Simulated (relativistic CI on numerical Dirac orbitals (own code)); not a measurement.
## Rf XLVI: computed level list

Computed by Dirac-Coulomb-Breit CI, KLI orbitals optimised for each configuration, model QED (radiative potential, 1s self-energy scaled to tabulated hydrogen-like ionisation energies), unscaled Slater integrals (own radial code, finite nucleus).

Configuration list (outside the closed core [Ar] 3d10): 4s2 4p6 4d10 4f13, 4s2 4p6 4d9 4f14, 4s2 4p6 4d10 4f12 5s, 4s2 4p6 4d10 4f11 5s2, 4s2 4p6 4d10 4f12 5p, 4s2 4p5 4d10 4f14, 4s2 4p6 4d10 4f11 5s 5p, 4s2 4p6 4d10 4f12 5d, 4s2 4p6 4d9 4f13 5s, 4s2 4p6 4d10 4f11 5p2, 4s2 4p6 4d10 4f11 5s 5d, 4s2 4p6 4d9 4f12 5s2, 4s 4p6 4d10 4f14, 4s2 4p6 4d8 4f14 5s, 4s2 4p6 4d10 4f12 5f, 4s2 4p6 4d10 4f11 5p 5d, 4s2 4p6 4d9 4f12 5s 5p, 4s2 4p6 4d9 4f13 5p, 4s2 4p6 4d10 4f12 6s, 4s2 4p6 4d8 4f14 5p, 4s2 4p6 4d10 4f12 5g, 4s2 4p6 4d10 4f11 5d2, 4s2 4p6 4d9 4f12 5p2, 4s2 4p6 4d8 4f13 5s2, 4s2 4p6 4d10 4f12 6p, 4s2 4p6 4d9 4f13 5d, 4s2 4p5 4d10 4f12 5s2, 4s2 4p6 4d8 4f14 5d, 4s2 4p6 4d10 4f12 6d, 4s2 4p5 4d10 4f13 5s, 4s2 4p5 4d9 4f14 5s, 4s2 4p6 4d10 4f12 7s, 4s2 4p6 4d9 4f13 6s, 4p6 4d10 4f14 5s. Levels of other configurations are missing.

The lowest level is 4s2 4p6 4d10 4f13 2F°_7/2, with 100 % of that term; Hund's rules for 4s2 4p6 4d10 4f13 give 2F° with J = 7/2, in agreement.

```
No.         Configuration  Term     J   E (eV)    %  Next component (%)         jj configuration (%)
  1     4s2 4p6 4d10 4f13   2F°   7/2    0.000  100                                    4f7/2^7 (100)
  2     4s2 4p6 4d10 4f13   2F°   5/2   24.698  100                            4f5/2^5 4f7/2^8 (100)
  3  4s2 4p6 4d10 4f12 5s    4H  13/2  329.911   94                6 2I              4f7/2^6 5s (98)
  4  4s2 4p6 4d10 4f12 5s    2H  11/2  331.859   62               31 4H              4f7/2^6 5s (98)
  5  4s2 4p6 4d10 4f12 5s    4F   9/2  332.090   62               34 2G             4f7/2^6 5s (100)
  6  4s2 4p6 4d10 4f12 5s    2F   7/2  333.333   40               38 2G             4f7/2^6 5s (100)
  7  4s2 4p6 4d10 4f12 5s    2D   5/2  339.674   52               29 4P              4f7/2^6 5s (99)
  8  4s2 4p6 4d10 4f12 5s    2D   3/2  340.030   54               22 4F              4f7/2^6 5s (97)
  9  4s2 4p6 4d10 4f12 5s    4P   1/2  351.443   44               40 2S              4f7/2^6 5s (97)
 10  4s2 4p6 4d10 4f12 5s    4H   9/2  354.613   73               21 2H     4f5/2^5 4f7/2^7 5s (100)
 11  4s2 4p6 4d10 4f12 5s    4H  11/2  354.620   68               32 2H     4f5/2^5 4f7/2^7 5s (100)
 12  4s2 4p6 4d10 4f12 5s    4F   7/2  356.552   62               21 2G     4f5/2^5 4f7/2^7 5s (100)
 13  4s2 4p6 4d10 4f12 5s    2G   9/2  357.151   38               31 4F     4f5/2^5 4f7/2^7 5s (100)
 14  4s2 4p6 4d10 4f12 5s    4F   5/2  357.876   65               33 2F      4f5/2^5 4f7/2^7 5s (99)
 15  4s2 4p6 4d10 4f12 5s    2F   7/2  358.202   56               19 4F      4f5/2^5 4f7/2^7 5s (99)
 16  4s2 4p6 4d10 4f12 5s    4P   5/2  363.916   55               32 2F      4f5/2^5 4f7/2^7 5s (98)
 17  4s2 4p6 4d10 4f12 5s    4F   3/2  364.348   39               33 2P      4f5/2^5 4f7/2^7 5s (94)
 18  4s2 4p6 4d10 4f12 5s    2I  13/2  365.678   94                6 4H      4f5/2^5 4f7/2^7 5s (98)
 19  4s2 4p6 4d10 4f12 5s    2I  11/2  365.817   93                6 2H      4f5/2^5 4f7/2^7 5s (99)
 20  4s2 4p6 4d10 4f12 5s    4P   3/2  368.136   66               31 2P      4f5/2^5 4f7/2^7 5s (99)
 21  4s2 4p6 4d10 4f12 5s    2P   1/2  369.509   69               30 4P      4f5/2^5 4f7/2^7 5s (99)
 22  4s2 4p6 4d10 4f12 5s    4H   7/2  379.974   68               28 2G      4f5/2^4 4f7/2^8 5s (99)
 23  4s2 4p6 4d10 4f12 5s    2H   9/2  381.229   47               25 2G     4f5/2^4 4f7/2^8 5s (100)
 24  4s2 4p6 4d10 4f12 5s    2D   3/2  386.743   45               37 4F      4f5/2^4 4f7/2^8 5s (96)
 25  4s2 4p6 4d10 4f12 5s    2D   5/2  387.035   44               26 2F      4f5/2^4 4f7/2^8 5s (98)
 26  4s2 4p6 4d10 4f12 5s    2S   1/2  402.061   59               25 4P      4f5/2^4 4f7/2^8 5s (97)
 27  4s2 4p6 4d10 4f12 5p   4G°  11/2  425.733   56              22 2H°           4f7/2^6 5p1/2 (98)
 28  4s2 4p6 4d10 4f12 5p   2I°  13/2  426.968   43              27 4I°           4f7/2^6 5p1/2 (98)
 29  4s2 4p6 4d10 4f12 5p   2F°   7/2  427.824   32              32 4D°          4f7/2^6 5p1/2 (100)
 30  4s2 4p6 4d10 4f12 5p   2G°   9/2  428.680   36              27 2H°          4f7/2^6 5p1/2 (100)
 31  4s2 4p6 4d10 4f12 5p   2D°   3/2  435.177   37              30 2P°           4f7/2^6 5p1/2 (98)
 32  4s2 4p6 4d10 4f12 5p   2F°   5/2  435.649   45              24 2D°           4f7/2^6 5p1/2 (98)
 33  4s2 4p6 4d10 4f12 5p   2P°   1/2  447.062   54              33 4D°           4f7/2^6 5p1/2 (97)
 34  4s2 4p6 4d10 4f12 5p   4I°  11/2  450.364   52              20 2I°  4f5/2^5 4f7/2^7 5p1/2 (100)
 35  4s2 4p6 4d10 4f12 5p   4G°   9/2  450.558   32              32 4H°  4f5/2^5 4f7/2^7 5p1/2 (100)
 36  4s2 4p6 4d10 4f12 5p   4G°   7/2  452.367   29              26 2G°  4f5/2^5 4f7/2^7 5p1/2 (100)
 37  4s2 4p6 4d10 4f12 5p   2H°   9/2  453.275   35              27 2G°  4f5/2^5 4f7/2^7 5p1/2 (100)
 38  4s2 4p6 4d10 4f12 5p   4F°   5/2  453.394   40              27 4D°  4f5/2^5 4f7/2^7 5p1/2 (100)
 39  4s2 4p6 4d10 4f12 5p   2F°   7/2  454.491   32              29 4G°  4f5/2^5 4f7/2^7 5p1/2 (100)
 40      4s2 4p6 4d9 4f14    2D   5/2  456.271  100                                    4d5/2^5 (100)
 41  4s2 4p6 4d10 4f12 5p   4P°   3/2  459.426   26              21 2D°   4f5/2^5 4f7/2^7 5p1/2 (96)
 42  4s2 4p6 4d10 4f12 5p   2D°   5/2  460.412   27              25 4G°   4f5/2^5 4f7/2^7 5p1/2 (96)
 43  4s2 4p6 4d10 4f12 5p   2K°  13/2  461.306   68              28 2I°   4f5/2^5 4f7/2^7 5p1/2 (98)
 44  4s2 4p6 4d10 4f12 5p   2H°  11/2  462.052   61              34 2I°   4f5/2^5 4f7/2^7 5p1/2 (98)
 45  4s2 4p6 4d10 4f12 5p   4P°   1/2  463.178   52              28 4D°  4f5/2^5 4f7/2^7 5p1/2 (100)
 46  4s2 4p6 4d10 4f12 5p   4D°   3/2  465.104   47              30 2P°  4f5/2^5 4f7/2^7 5p1/2 (100)
 47  4s2 4p6 4d10 4f12 5p   4I°   9/2  475.850   50              35 2H°  4f5/2^4 4f7/2^8 5p1/2 (100)
 48  4s2 4p6 4d10 4f12 5p   2G°   7/2  478.288   42              28 4H°  4f5/2^4 4f7/2^8 5p1/2 (100)
 49  4s2 4p6 4d10 4f12 5p   2F°   5/2  482.662   44              29 4G°   4f5/2^4 4f7/2^8 5p1/2 (97)
 50  4s2 4p6 4d10 4f12 5p   2D°   3/2  483.996   41              24 2P°   4f5/2^4 4f7/2^8 5p1/2 (98)
 51  4s2 4p6 4d10 4f12 5p   2P°   1/2  498.301   68              23 4D°   4f5/2^4 4f7/2^8 5p1/2 (97)
 52      4s2 4p6 4d9 4f14    2D   3/2  543.119  100                            4d3/2^3 4d5/2^6 (100)
 53  4s2 4p6 4d10 4f12 5p   4I°  15/2  601.459   93               7 2K°           4f7/2^6 5p3/2 (98)
 54  4s2 4p6 4d10 4f12 5p   2G°   9/2  602.681   62              24 4G°           4f7/2^6 5p3/2 (98)
 55  4s2 4p6 4d10 4f12 5p   4G°  11/2  602.879   47              43 2H°           4f7/2^6 5p3/2 (98)
 56  4s2 4p6 4d10 4f12 5p   2G°   9/2  604.889   45              39 4F°          4f7/2^6 5p3/2 (100)
 57  4s2 4p6 4d10 4f12 5p   2F°   7/2  605.233   48              25 4D°           4f7/2^6 5p3/2 (99)
 58  4s2 4p6 4d10 4f12 5p   4H°  13/2  605.254   65              30 2I°           4f7/2^6 5p3/2 (98)
 59  4s2 4p6 4d10 4f12 5p   2D°   5/2  605.797   41              40 2F°           4f7/2^6 5p3/2 (99)
 60  4s2 4p6 4d10 4f12 5p   4G°  11/2  607.015   47              43 2H°           4f7/2^6 5p3/2 (99)
 61  4s2 4p6 4d10 4f12 5p   2D°   5/2  610.933   50              19 2F°           4f7/2^6 5p3/2 (98)
 62  4s2 4p6 4d10 4f12 5p   2P°   3/2  612.339   45              26 2D°           4f7/2^6 5p3/2 (97)
 63  4s2 4p6 4d10 4f12 5p   2F°   7/2  614.220   51              27 4D°           4f7/2^6 5p3/2 (98)
 64  4s2 4p6 4d10 4f12 5p   2P°   1/2  614.975   60              22 4D°           4f7/2^6 5p3/2 (97)
 65  4s2 4p6 4d10 4f12 5p   4G°   7/2  625.178   57              28 2G°   4f5/2^5 4f7/2^7 5p3/2 (99)
 66  4s2 4p6 4d10 4f12 5p   2P°   3/2  625.229   40              20 2D°           4f7/2^6 5p3/2 (97)
 67  4s2 4p6 4d10 4f12 5p   4I°  13/2  626.092   69              28 2I°  4f5/2^5 4f7/2^7 5p3/2 (100)
 68  4s2 4p6 4d10 4f12 5p   4G°   9/2  626.832   42              24 4H°   4f5/2^5 4f7/2^7 5p3/2 (99)
 69  4s2 4p6 4d10 4f12 5p   4H°  11/2  628.810   39              26 2H°   4f5/2^5 4f7/2^7 5p3/2 (99)
 70  4s2 4p6 4d10 4f12 5p   4D°   5/2  629.150   25              25 4G°   4f5/2^5 4f7/2^7 5p3/2 (98)
```

Energies count from the lowest computed level; ° marks odd parity. Filled j subshells are mostly left out of the jj labels.

The mean weight of the leading LS term, summed over parents, in these 70 levels is 55 %, and that of the leading jj configuration (from the same eigenvectors) 99 %, so jj coupling describes them better and the LS labels are nominal.

At this charge energies of transitions that change n are usually good to better than 1 %, and those within a shell (Δn = 0) to a few per cent.

LS names give the leading component of a level, which can be under half, so a name can repeat, a term be missing and a line seem to break the LS rules.

The run behind this needed 13 s (wall time) on one thread (processor not recorded).
